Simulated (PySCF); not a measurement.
## Finite-field polarisability of Ne (neon, neutral)

[Ne], closed-shell 1S. All numbers are calculated (PySCF 2.14, scalar relativity by spin-free X2C-1e, in aug-cc-pVTZ-DK). Frozen: 1s2. Energy changes in a uniform field (μhartree):

```
axis  F (au)        HF       MP2      CCSD   CCSD(T)
   x  0.0095   -99.134  -110.142  -108.080  -109.421
   x   0.019  -396.652  -440.735  -432.478  -437.850
```

Question: Derive α along x at CCSD(T) from the two fields.

Answer: With ΔE = −αF²/2 − γF⁴/24, α = −(16 ΔE(F) − ΔE(2F))/(6F²) = 2.425 bohr³.

Question: And the mean polarisability at each level?

Answer: HF 2.197, MP2 2.441, CCSD 2.395, CCSD(T) 2.425 bohr³. Reference: 2.661 bohr³ (recommended; Schwerdtfeger and Nagle, table of static dipole polarizabilities (2023 update)).

CCSD(T) lies more than 5 % below the reference, which points to too few diffuse and polarisation functions.
